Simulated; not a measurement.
nido-2-CB5H9 (Me for H, site b on B) (C2H11B5), 18 atoms. Hardware: 4 threads of Arm Neoverse V1 on a shared host.

Correlated methods freeze 7 core orbitals.

Problem. How many basis functions does each of these runs have, and roughly what does it cost? LC-ωPBE/def2-TZVP, charge 0 singlet, energy, from earlier orbitals; PBE-D4/def2-TZVP, charge 0 singlet, energy and forces, from earlier orbitals; CCSD(T)/def2-SVP, charge 0 singlet, energy, from earlier orbitals; MP2/def2-TZVP, charge 0 singlet, energy, from earlier orbitals; PBE-D4/def2-SVP, charge 0 singlet, relaxation, 5 steps; HF/STO-3G, charge 0 singlet, energy; PBE-D4/def2-SVP, charge 0 singlet, energy, from earlier orbitals; PBE0-D4/def2-TZVP, charge 0 singlet, energy, from earlier orbitals; PBE0-D4/def2-SVP, charge 0 singlet, energy, from earlier orbitals; B3LYP-D4/def2-TZVP, charge 0 singlet, energy, from earlier orbitals; ωB97X-V/def2-TZVP, charge 0 singlet, energy, from earlier orbitals; r2SCAN-D4/def2-TZVP, charge 0 singlet, energy, from earlier orbitals.

Solution. Other jobs shared the machine, so times can vary by a factor of up to 3. A dash marks memory too small to be measured apart from the calling script's.

```csv
run,functions,fitting or Cholesky vectors,wall time,peak host memory (GiB)
"HF/STO-3G, charge 0 singlet, energy",46,634,0.2 s,–
"PBE-D4/def2-SVP, charge 0 singlet, energy, from earlier orbitals",153,1724,1.7 s,–
"PBE0-D4/def2-SVP, charge 0 singlet, energy, from earlier orbitals",153,1724,2.2 s,–
"LC-ωPBE/def2-TZVP, charge 0 singlet, energy, from earlier orbitals",283,1689,4.2 s,0.71
"PBE-D4/def2-TZVP, charge 0 singlet, energy and forces, from earlier orbitals",283,1689,4.4 s,–
"PBE0-D4/def2-TZVP, charge 0 singlet, energy, from earlier orbitals",283,1689,4.6 s,0.81
"B3LYP-D4/def2-TZVP, charge 0 singlet, energy, from earlier orbitals",283,1689,4.7 s,0.81
"MP2/def2-TZVP, charge 0 singlet, energy, from earlier orbitals",283,1891,5.5 s,0.94
"r2SCAN-D4/def2-TZVP, charge 0 singlet, energy, from earlier orbitals",283,1689,6.5 s,–
"PBE-D4/def2-SVP, charge 0 singlet, relaxation, 5 steps",153,1724,7.5 s,–
"ωB97X-V/def2-TZVP, charge 0 singlet, energy, from earlier orbitals",283,1689,13 s,1.1
"CCSD(T)/def2-SVP, charge 0 singlet, energy, from earlier orbitals",153,1578,30 s,1.5
```
